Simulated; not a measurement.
Results of a calculation; reference values are marked as such.
Ionisation ladder of neodymium, from Nd44+ to Nd59+. Each ion is in the ground configuration listed by NIST, and IE = E(next ion) - E(this ion), with E = 0 for the bare nucleus. Code: a radial shooting solver on a logarithmic mesh with Libxc functionals. Model: Dirac Kohn-Sham, PBE, spin-unpolarised, spherical densities, finite nucleus; open shells fill j = l - 1/2 first; Fermi nuclear charge, rms radius 4.9123 fm.

Nd44+: configuration [Ne] 3s2 3p4; E (hartree) -7862.1225; IE, Delta-SCF (eV) 3569.4; -e(HOMO) (eV) 3521.3; HOMO 3p3/2; <r> HOMO (bohr) 0.239; IE, NIST (eV) 3567; kind theory; error (eV) +2.4
Nd45+: configuration [Ne] 3s2 3p3; E (hartree) -7730.9495; IE, Delta-SCF (eV) 3665.9; -e(HOMO) (eV) 3617.6; HOMO 3p3/2; <r> HOMO (bohr) 0.238; IE, NIST (eV) 3662; kind theory; error (eV) +3.9
Nd46+: configuration [Ne] 3s2 3p2; E (hartree) -7596.2316; IE, Delta-SCF (eV) 3902.2; -e(HOMO) (eV) 3851.8; HOMO 3p1/2; <r> HOMO (bohr) 0.227; IE, NIST (eV) 3891; kind theory; error (eV) +11.2
Nd47+: configuration [Ne] 3s2 3p1; E (hartree) -7452.8281; IE, Delta-SCF (eV) 4003.1; -e(HOMO) (eV) 3952.6; HOMO 3p1/2; <r> HOMO (bohr) 0.226; IE, NIST (eV) 3997; kind theory; error (eV) +6.1
Nd48+: configuration [Ne] 3s2; E (hartree) -7305.7177; IE, Delta-SCF (eV) 4215.6; -e(HOMO) (eV) 4168.8; HOMO 3s1/2; <r> HOMO (bohr) 0.238; IE, NIST (eV) 4198; kind theory; error (eV) +17.6
Nd49+: configuration [Ne] 3s1; E (hartree) -7150.7959; IE, Delta-SCF (eV) 4309.6; -e(HOMO) (eV) 4262.5; HOMO 3s1/2; <r> HOMO (bohr) 0.237; IE, NIST (eV) 4302; kind theory; error (eV) +7.6
Nd50+: configuration [Ne]; E (hartree) -6992.4208; IE, Delta-SCF (eV) 9760.1; -e(HOMO) (eV) 9628.5; HOMO 2p3/2; <r> HOMO (bohr) 0.0885; IE, NIST (eV) 9742; kind theory; error (eV) +18.1
Nd51+: configuration [He] 2s2 2p5; E (hartree) -6633.7442; IE, Delta-SCF (eV) 10024.6; -e(HOMO) (eV) 9892.0; HOMO 2p3/2; <r> HOMO (bohr) 0.0879; IE, NIST (eV) 10002; kind theory; error (eV) +22.6
Nd52+: configuration [He] 2s2 2p4; E (hartree) -6265.3457; IE, Delta-SCF (eV) 10291.0; -e(HOMO) (eV) 10157.5; HOMO 2p3/2; <r> HOMO (bohr) 0.0872; IE, NIST (eV) 10288; kind theory; error (eV) +3.0
Nd53+: configuration [He] 2s2 2p3; E (hartree) -5887.1581; IE, Delta-SCF (eV) 10558.9; -e(HOMO) (eV) 10424.7; HOMO 2p3/2; <r> HOMO (bohr) 0.0866; IE, NIST (eV) 10555; kind theory; error (eV) +3.9
Nd54+: configuration [He] 2s2 2p2; E (hartree) -5499.1273; IE, Delta-SCF (eV) 11416.4; -e(HOMO) (eV) 11271.9; HOMO 2p1/2; <r> HOMO (bohr) 0.0802; IE, NIST (eV) 11384; kind theory; error (eV) +32.4
Nd55+: configuration [He] 2s2 2p1; E (hartree) -5079.5834; IE, Delta-SCF (eV) 11705.6; -e(HOMO) (eV) 11561.0; HOMO 2p1/2; <r> HOMO (bohr) 0.0796; IE, NIST (eV) 11694; kind theory; error (eV) +11.6
Nd56+: configuration [He] 2s2; E (hartree) -4649.4104; IE, Delta-SCF (eV) 12123.2; -e(HOMO) (eV) 12006.9; HOMO 2s1/2; <r> HOMO (bohr) 0.0953; IE, NIST (eV) 12082; kind theory; error (eV) +41.2
Nd57+: configuration [He] 2s1; E (hartree) -4203.8924; IE, Delta-SCF (eV) 12349.6; -e(HOMO) (eV) 12238.2; HOMO 2s1/2; <r> HOMO (bohr) 0.0949; IE, NIST (eV) 12341.7; kind theory; error (eV) +8.0
Nd58+: configuration [He]; E (hartree) -3750.0514; IE, Delta-SCF (eV) 50564; -e(HOMO) (eV) 50074; HOMO 1s1/2; <r> HOMO (bohr) 0.0235; IE, NIST (eV) 50339.6; kind theory; error (eV) +224.8
Nd59+: configuration 1s1; E (hartree) -1891.8434; IE, Delta-SCF (eV) 51480; -e(HOMO) (eV) 51047; HOMO 1s1/2; <r> HOMO (bohr) 0.0234; IE, NIST (eV) 51515.8; kind theory; error (eV) -36.1

Reference values: NIST Atomic Spectra Database (exp. = measured, semi-emp. = semi-empirical, theory = theoretical value adopted there). The ionisation energy per charge of the ion left behind rises most, in proportion, at Nd58+ ([He]), from 212.92 to 857.02 eV. Spin polarisation and multiplet splitting are left out, so open shells lie too high by an amount that depends on their filling.

Beside tabulated values, note that spin-unpolarised runs miss the spin-polarisation part of the exchange energy of open shells.

Run times: 16 timed runs behind this took 0.02 to 0.06 s of wall time each (median 0.04 s), on one thread (processor not recorded).
